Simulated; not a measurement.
Ra+, 87 electrons, occupied as [Rn] 7s1. Method: Dirac Kohn-Sham, PBEsol, spin-unpolarised, spherical densities, finite nucleus; Fermi nuclear charge, rms radius 5.7211 fm; computed with a radial shooting solver on a logarithmic mesh with Libxc functionals.

Unscreened Slater integrals over Kohn-Sham orbitals (hartree). Large and small components are both included. Empty in this configuration: 6d3/2.

integral,value
"F0(7s1/2,7s1/2)",0.21000
"F0(7s1/2,6p3/2)",0.25457
"G1(7s1/2,6p3/2)",0.031375
"F0(7s1/2,6p1/2)",0.25863
"G1(7s1/2,6p1/2)",0.019782
"F0(7s1/2,6s1/2)",0.26234
"G0(7s1/2,6s1/2)",0.011376
"F0(7s1/2,6d3/2)",0.22830
"G2(7s1/2,6d3/2)",0.092666
"F0(6p3/2,6p3/2)",0.41737
"F2(6p3/2,6p3/2)",0.22754
"F0(6p3/2,6p1/2)",0.44134
"G2(6p3/2,6p1/2)",0.22996
"F0(6p3/2,6s1/2)",0.46305
"G1(6p3/2,6s1/2)",0.27454
"F0(6p3/2,6d3/2)",0.30991
"F2(6p3/2,6d3/2)",0.14131
"G1(6p3/2,6d3/2)",0.15277
"G3(6p3/2,6d3/2)",0.094750
"F0(6p1/2,6p1/2)",0.47182
"F0(6p1/2,6s1/2)",0.50038
"G1(6p1/2,6s1/2)",0.34032
"F0(6p1/2,6d3/2)",0.31780
"G1(6p1/2,6d3/2)",0.11993
"F0(6s1/2,6s1/2)",0.53648
"F0(6s1/2,6d3/2)",0.32439
"G2(6s1/2,6d3/2)",0.066186
"F0(6d3/2,6d3/2)",0.26023
"F2(6d3/2,6d3/2)",0.13555

Time and hardware: the calculation behind this took 0.2 s on one thread (processor not recorded).
